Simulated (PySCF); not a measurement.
Gas-phase reaction: 4 CH3I + C4H8 (1-butene) = 2 I2 + 2 C4H10 (n-butane)

Method: PySCF energies plus ideal-gas RRHO corrections (1 bar). † marks an energy on the PBE0/def2-TZVP geometry and frequencies; other levels use their own. All species are closed-shell singlets. I: scalar-relativistic def2 core potential, no spin-orbit coupling.

HF/def2-TZVP† gives ΔH°(298 K) = -166 kJ.

Question: What do r2SCAN/def2-TZVP†, BLYP/def2-TZVP†, PBE0/def2-TZVP give?

Answer: r2SCAN/def2-TZVP†: -181 kJ; BLYP/def2-TZVP†: -147 kJ; PBE0/def2-TZVP: -194 kJ. For scale, ΔH°(298 K) is -166 kJ at this level, -184 kJ at ωB97M-V/def2-TZVP†, and runs from -332 to -147 kJ over the 16 levels computed.
